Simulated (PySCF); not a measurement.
**Splitting trees**

Bonds (- single, = double, # triple, : aromatic): N1#C2, C2-C3, C3-C4, C4-C5, C5=C6, C6-C7, C7-C8, C8#N9, C7-C10, C7-C3, C10-C3. C4 carries H11, H12; C5 carries H13; C6 carries H14; C10 carries H15, H16. Stereochemistry as in N#C[C@@]12CC=C[C@]1(C#N)C2. H11, H16 are pro-R; H12, H15 are pro-S.

Method: J: B3LYP/pcJ-1 (without the spin–dipole term), geometry: PBE0-D3(BJ)/def2-SVP, shielding tensors at CAM-B3LYP/pcSseg-1 (GIAO), in PySCF 2.14.0 with density-fitted response routines (non-relativistic Hamiltonian, single conformer, no solvent model).

Referencing at the same level of theory: 1H and 13C vs TMS.

Spectrometer: 500 MHz for 1H. First-order analysis; couplings under 1 Hz (under 4 Hz in carbon signals) are ignored, and nearly equal couplings are merged; the smaller ones broaden or split the lines further.

Task: What pattern does H15 show (1H)?

Result: A doublet at δ 1.71: 5.1 Hz to H16 (1 × 1H, 2 bonds away). Lines in Hz from the centre (relative intensity): +2.5 (1), -2.5 (1). The outer lines are 5.1 Hz apart, the sum of the couplings kept, or 0.010 ppm at this field.

Task: What pattern does H16 show (1H)?

Result: A doublet at δ 0.63: 5.1 Hz to H15 (1 × 1H, 2 bonds away). Lines in Hz from the centre (relative intensity): +2.5 (1), -2.5 (1). The outer lines are 5.1 Hz apart, the sum of the couplings kept, or 0.010 ppm at this field.

Task: What pattern does C10 show in the proton-coupled 13C spectrum?

Result: A doublet of doublets of doublets at δ 33.8: 180.3 Hz to H16 (1 × 1H, 1 bond away), 174.7 Hz to H15 (1 × 1H, 1 bond away), 4.5 Hz to H12 (1 × 1H, 3 bonds away). Lines in Hz from the centre (relative intensity): +179.8 (1), +175.2 (1), +5.0 (1), +0.6 (1), -0.6 (1), -5.0 (1), -175.2 (1), -179.8 (1). The outer lines are 359.5 Hz apart, the sum of the couplings kept, or 2.859 ppm at this field.

Task: What pattern does H11 show (1H)?

Result: A doublet of triplets at δ 2.51: 21.4 Hz to H12 (1 × 1H, 2 bonds away), 3.1 Hz to H13 and H14 (2 × 1H, 3 or 4 bonds away). Lines in Hz from the centre (relative intensity): +13.8 (1), +10.7 (2), +7.6 (1), -7.6 (1), -10.7 (2), -13.8 (1). The outer lines are 27.6 Hz apart, the sum of the couplings kept, or 0.055 ppm at this field.

Unscaled 3J(H,H) at this level run about 10 % above measured values.

Wall times with 16 atoms in the input: CAM-B3LYP/pcSseg-1 NMR shielding, 30 s; B3LYP/pcJ-1 indirect spin-spin coupling, 49 s. They ran on one thread (processor not recorded). Each time covers all that its run computed.
